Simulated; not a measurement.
Task: Species: Rf5+. Configuration: [He] 2s2 2p(1/2: 2, 3/2: 4) 3s2 3p6 3d10 4s2 4p6 4d10 4f14 5s2 5p6 5d10 5f13 6s2 6p6. All-electron calculation, Dirac Kohn-Sham, PBE, spin-unpolarised, spherical densities, finite nucleus; open shells fill j = l - 1/2 first; Fermi nuclear charge, rms radius 5.95 fm (estimated from 0.836 A^(1/3) + 0.57 fm). Program: a radial shooting solver on a logarithmic mesh with Libxc functionals. Some entries of the table are withheld. Estimate them.

| orbital | occ. | eigenvalue (eV) | r(max) (bohr) | <1/r> (bohr^-1) |
|---|---|---|---|---|
| 1s1/2 | 2 | (1) | 0.006357 | 155.8 |
| 2s1/2 | 2 | -30884.33 | (2) | 40.68 |
| 2p1/2 | 2 | -29974.91 | 0.02712 | 40.87 |
| 2p3/2 | 4 | -22783.40 | 0.03777 | 26.31 |
| 3s1/2 | 2 | -8133.653 | 0.1133 | 14.53 |
| 3p1/2 | 2 | (3) | 0.1039 | 14.48 |
| 3p3/2 | 4 | (4) | 0.1247 | 10.61 |
| 3d3/2 | 4 | -5316.074 | 0.09487 | (5) |
| 3d5/2 | 6 | -4998.607 | 0.1002 | (6) |
| 4s1/2 | 2 | -2259.033 | 0.2510 | 6.223 |
| 4p1/2 | 2 | (7) | 0.2457 | 6.126 |
| 4p3/2 | 4 | (8) | 0.2845 | 4.803 |
| 4d3/2 | 4 | (9) | 0.2708 | 4.632 |
| 4d5/2 | 6 | (10) | 0.2813 | 4.397 |
| 4f5/2 | 6 | -755.3347 | 0.2329 | 4.168 |
| 4f7/2 | 8 | -732.1222 | 0.2374 | 4.080 |
| 5s1/2 | 2 | -579.6293 | 0.5065 | 2.846 |
| 5p1/2 | 2 | -492.5094 | 0.5145 | 2.737 |
| 5p3/2 | 4 | -365.8699 | 0.5903 | 2.225 |
| 5d3/2 | 4 | -238.5168 | 0.6192 | 2.011 |
| 5d5/2 | 6 | -219.9510 | 0.6422 | 1.914 |
| 6s1/2 | 2 | -133.0415 | 1.043 | 1.212 |
| 6p1/2 | 2 | -105.0901 | 1.114 | 1.100 |
| 6p3/2 | 4 | -82.5377 | 1.311 | 0.8943 |
| 5f5/2 | 6 | -76.5205 | 0.7308 | 1.463 |
| 5f7/2 | 7 | -73.3750 | 0.7458 | 1.424 |

Result: 
(1) 1s1/2 eigenvalue (eV): -157180.2
(2) 2s1/2 r(max) (bohr): 0.03978
(3) 3p1/2 eigenvalue (eV): -7702.088
(4) 3p3/2 eigenvalue (eV): -5993.067
(5) 3d3/2 <1/r> (bohr^-1): 10.51
(6) 3d5/2 <1/r> (bohr^-1): 9.848
(7) 4p1/2 eigenvalue (eV): -2054.197
(8) 4p3/2 eigenvalue (eV): -1582.138
(9) 4d3/2 eigenvalue (eV): -1260.580
(10) 4d5/2 eigenvalue (eV): -1178.894

The run behind this needed 0.21 s (wall time) on one thread (processor not recorded).
